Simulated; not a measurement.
Consider the formal exchange of groups at the Si–Cl bond: `C[SiH2]Cl` + `N=CB(O)Cl` → `C[SiH2]B(O)Cl` + `N=CCl`.

Computed with an electronic-structure code on PBE0-D4/def2-TZVP structures; ΔE is electronic, products minus reactants. CBS: MP2 limit from def2 TZ/QZ plus the TZ coupled-cluster correction, frozen cores. This one scheme is used for every species. DFT in def2-TZVPP. B3LYP here is the variant with VWN-RPA as its local correlation; programs differ in this. Each species was taken in one conformer, which may not be the lowest.

| level | ΔE (kJ/mol) | difference from CCSD(T)/CBS |
| --- | --- | --- |
| PBE0-D4 | 159.6 | -14.2 |
| B3LYP-D4 | 164.9 | -8.9 |
| B2PLYP | 170.8 | -3.0 |
| HF/def2-TZVPP | 191.4 | 17.6 |
| SCS-MP2/def2-TZVPP | 176.5 | 2.7 |
| CCSD(T)/def2-TZVPP | 171.0 | -2.8 |
| HF/def2-QZVPP | 191.6 | 17.8 |
| MP2/def2-QZVPP | 178.4 | 4.6 |
| SCS-MP2/def2-QZVPP | 178.5 | 4.7 |
| MP2/CBS(def2) | 179.5 | 5.7 |
| CCSD(T)/CBS | 173.8 | 0 |

Largest T1 diagnostic among the species: 0.013.

In def2-TZVPP, CCSD(T) changes the Hartree–Fock value by −20.4 kJ/mol (the triples alone add −3.9 kJ/mol) and MP2 changes it by −14.6 kJ/mol. From PBE to PBE0 (25 % exact exchange), in def2-TZVPP and without D4, ΔE moves by +12.1 kJ/mol.

CCSD(T)/CBS has its own doubt, a few kJ/mol and more with outer-core shells, so smaller differences from it don't rank the levels.

Wall-clock times of runs on species here (5 to 11 atoms): PBE0-D4/def2-TZVPP single point (4 runs), 1.2 to 3.1 s each; MP2/def2-QZVPP single point (3 runs), 14 to 19 s each; PBE0-D4/def2-TZVP relaxation (4 runs), 9.5 to 26 s each; PBE0-D4/def2-TZVP vibrational analysis (3 runs), 28 to 81 s each. They ran on 2 to 4 threads of Arm Neoverse V1 or Arm Neoverse V2 (where recorded). Some hosts were shared with other jobs. The program was a development build.
